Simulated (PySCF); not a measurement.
C₄H₉, doublet, geometry from GFN2-xTB; PySCF with MP2/STO-3G.

Starting point, a job that works:

PySCF was given this input:
```python
from pyscf import gto, scf, mp

mol = gto.Mole()
mol.atom = '''
    C     0.00343895    0.02707874    0.36145372
    H     0.01593184   -0.10399431    1.46074042
    C     0.00475813    1.46920007    0.05225443
    H    -0.91648563    2.00955334   -0.04081729
    H     0.92724045    2.01071965   -0.02101528
    C     1.25810793   -0.66327342   -0.18430821
    H     1.28125383   -0.59348488   -1.26953638
    H     2.15523034   -0.19293024    0.21094343
    H     1.26733551   -1.71452144    0.09490627
    C    -1.26527340   -0.65633136   -0.15779662
    H    -1.31206581   -0.58413275   -1.24212382
    H    -1.27317201   -1.70816785    0.11918081
    H    -2.15145821   -0.18308581    0.25810204
'''
mol.basis = 'sto-3g'
mol.spin = 1
mol.verbose = 5
mol.build()

mf = scf.UHF(mol)
mf.kernel()

pt = mp.MP2(mf)
pt.kernel()
print('E(MP2) = %.10f' % pt.e_tot)
mf.analyze()
```

It converges to -155.01050 Eh.

Edit:
```diff
 mf = scf.UHF(mol)
+mf.max_cycle = 2
 mf.kernel()
```

**Question.** What does the program do after this edit?

**Answer.** max_cycle is too small for the SCF. The run doesn't converge: `SCF not converged.`.

Edit:
```diff
-mf = scf.UHF(mol)
+mf = scf.RHF(mol)
 mf.kernel()
```

**Question.** What does the program do after this edit?

**Answer.** A restricted method was typed for an open shell. The run ends without an error, but with the result of another method (restricted open-shell): -155.00682 Eh against -155.01050 Eh for the correct input (2.31 kcal/mol). Signs: <S^2> 0.75 in place of 0.77; MP2 correlation energy -0.1917 Eh in place of -0.1909 Eh.

Edit:
```diff
-    C     0.00475813    1.46920007    0.05225443
+C     0.00475813    1.46920007
```

**Question.** What happens when this is run?

**Answer.** The z coordinate of atom 3 was lost. The program stops before any SCF cycle: `ValueError: Coordinates error in C     0.00475813    1.46920007`.

Edit:
```diff
-pt = mp.MP2(mf)
+pt = mp.MP2(mf, frozen=8)
 pt.kernel()
```

**Question.** Predict the outcome of the edited job.

**Answer.** frozen counts orbitals, but it was given the number of core electrons, so valence orbitals are frozen along with the carbon 1s cores. The run ends without an error, but with the wrong result: -154.92488 Eh against -155.01050 Eh for the correct input (53.73 kcal/mol). Signs: MP2 correlation energy -0.1053 Eh in place of -0.1909 Eh.

Edit:
```diff
 mf = scf.UHF(mol)
-mf.kernel()
+mf.kernel
+print('E =', mf.e_tot)
 print('E(MP2) = %.10f' % pt.e_tot)
-mf.analyze()
```

**Question.** Predict the outcome of the edited job.

**Answer.** mf.kernel was named but not called. The script prints E = 0, as no SCF has run by then; the correlated step runs the SCF itself and ends at -155.01050 Eh, so the printed SCF energy alone is wrong.
